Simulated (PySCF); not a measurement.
## Energy of Rn⁺ (radon, charge +1) between two integer charges

The 6p beta orbital of [Xe] 4f14 5d10 6s2 6p5 is emptied in steps (occupation f), with all orbitals relaxed, ending at [Xe] 4f14 5d10 6s2 6p4. Calculation: PySCF 2.14, in def2-TZVPPD with the def2 core potential (60 electrons); a scalar-relativistic core potential. The exact energy is a straight line in f; departures are measured from the line between the end points of the same method.

```csv
f,UHF (eV),LDA (eV),PBE (eV),PBE0 (eV),r2SCAN (eV),LC-wPBE (eV),BHandHLYP (eV),wB97X (eV),B3LYP (eV),HSE06 (eV)
1,0.000,0.000,0.000,0.000,0.000,0.000,0.000,0.000,0.000,0.000
0.75,0.132,-0.822,-0.794,-0.566,-0.726,-0.055,-0.361,-0.162,-0.634,-0.649
0.5,0.172,-1.099,-1.059,-0.753,-0.953,-0.070,-0.486,-0.232,-0.847,-0.866
0.25,0.126,-0.826,-0.795,-0.564,-0.703,-0.050,-0.368,-0.189,-0.638,-0.649
0,0.000,0.000,0.000,0.000,0.000,0.000,0.000,0.000,0.000,0.000
```

```csv
method,E(f=0) − E(f=1) (eV),−ε at f=1 (eV),−ε at f=0.5 (eV)
UHF,18.839,19.562,18.822
LDA,20.162,15.790,20.154
PBE,19.824,15.595,19.822
PBE0,19.864,16.844,19.869
r2SCAN,19.816,15.902,19.880
LC-wPBE,19.890,19.591,19.901
BHandHLYP,19.843,17.929,19.825
wB97X,19.937,19.121,19.867
B3LYP,19.973,16.605,19.963
HSE06,19.879,16.422,19.879
```

Orbital energy along the path (eV):

```tsv
f	UHF	LDA	PBE	PBE0	r2SCAN	LC-wPBE	BHandHLYP	wB97X	B3LYP	HSE06
1	-19.562	-15.790	-15.595	-16.844	-15.902	-19.591	-17.929	-19.121	-16.605	-16.422
0.75	-19.178	-17.960	-17.704	-18.357	-17.921	-19.750	-18.869	-19.463	-18.276	-18.144
0.5	-18.822	-20.154	-19.822	-19.869	-19.880	-19.901	-19.825	-19.867	-19.963	-19.879
0.25	-18.491	-22.361	-21.941	-21.371	-21.729	-20.034	-20.807	-20.375	-21.665	-21.614
0	-18.180	-24.566	-24.064	-22.868	-23.517	-20.145	-21.837	-21.008	-23.386	-23.323
```

Reference removal energy between the ground levels: 18.99 ± 0.06 eV (theoretical estimate listed by NIST; NIST Atomic Spectra Database, ionization energies). The calculation has no spin-orbit coupling. UHF lacks correlation.

Cost: 10 timed runs behind this needed 0.67 to 15 s of wall time each (median 6.8 s), on one thread of Arm Neoverse V1. The hosts were shared with other jobs, which can slow a run.
